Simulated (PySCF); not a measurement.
Structure problem from calculated spectra and properties.

Formula: C5H11OP.

| Item | Value |
| --- | --- |
| 1H NMR | chemical shifts (computed TMS as zero) by class: 7.56 (1 H), 2.18 (1 H), 1.99 (1 H), 1.98 (1 H), 1.60 (1 H), 1.36 (3 H), 1.35 (1 H), 1.21 (1 H), 1.05 (1 H) ppm [GIAO PBE0/pcSseg-1] |
| 13C NMR | chemical shifts (computed TMS as zero) by class: 37.8 (1 C), 36.8 (1 C), 33.6 (1 C), 26.2 (1 C), 13.9 (1 C) ppm [GIAO PBE0/pcSseg-1] |
| UV, strongest line | among the 8 lowest singlet transitions: S4 at 7.80 eV (159 nm, f = 0.042) [TDDFT wB97X-D/def2-SVPD] |
| Rotational structure | rotational constants A, B, C: 2.714, 2.448, 1.470 GHz [GFN2-xTB] |
| UV, first state | lowest singlet excitation: 7.07 eV (175 nm, f = 0.007) [TDDFT wB97X-D/def2-SVPD] |
| Polarisability | 81.1 au [wB97X-D/def2-SVPD] |
| Dipole | 4.40 D [wB97X-D/def2-SVPD] |
| Triplet | lowest triplet excitation (Tamm–Dancoff): 6.81 eV [TDA wB97X-D/def2-SVPD] |

The electronic properties come from PySCF, for the isolated species, density fitting. Levels stand in brackets. Isolated species at its GFN2-xTB geometry (one conformer only). NMR values are class means; diastereotopic atoms form classes of their own.

Question: Propose a structure and show how it fits.

Answer: Numbering: `[CH3:1][C@@H:2]1[CH2:3][CH2:4][CH2:5][P@@H:6]1=[O:7]`. 5 carbons fall into 5 classes; from least to most shielded: ring CH2 carbon [C3] (37.8 ppm), ring sp3 carbon bound to phosphorus [C2] (36.8 ppm), ring sp3 carbon bound to phosphorus [C5] (33.6 ppm), ring CH2 carbon [C4] (26.2 ppm), methyl carbon [C1] (13.9 ppm). Hydrogen classes from least to most shielded: 1 H on a phosphoryl phosphorus, P6 (7.56 ppm), 1 H on an sp3 carbon bound to phosphorus, C5 (2.18 ppm), 1 H on a ring CH2 carbon, C3 (1.99 ppm), 1 H on a ring CH2 carbon, C4 (1.98 ppm), 1 H on an sp3 carbon bound to phosphorus, C5 (1.60 ppm), 3 H on a methyl carbon, C1 (1.36 ppm), 1 H on a ring CH2 carbon, C3 (1.35 ppm), 1 H on an sp3 carbon bound to phosphorus, C2 (1.21 ppm), 1 H on a ring CH2 carbon, C4 (1.05 ppm). The optimised geometry has point group C1 and is an asymmetric top. Structure: `C[C@@H]1CCC[P@@H]1=O`. Computed isomers that give other values at the same levels: `C=CP(C)COC` (13C chemical shifts (computed TMS as zero) by class: 150.6 (1 C), 137.1 (1 C), 76.8 (1 C), 63.1 (1 C), 10.5 (1 C) ppm); `C=C(C)P(C)(C)=O` (13C chemical shifts (computed TMS as zero) by class: 151.1 (1 C), 136.8 (1 C), 21.6 (1 C), 19.1 (2 C) ppm); `CC(C)P1(=O)CC1` (13C chemical shifts (computed TMS as zero) by class: 34.0 (1 C), 18.1 (2 C), 8.2 (2 C) ppm). The assignments are read from this structure; whether some other isomer fits the data as well wasn't checked. The mirror image fits equally.

Wall time of the runs with 18 atoms in the input: PBE0/pcSseg-1 NMR shielding (4 runs), 27 s to 1.9 min each; TDDFT wB97X-D/def2-SVPD, 1.9 min. They ran on one thread (processor not recorded). This isn't a like-for-like benchmark.
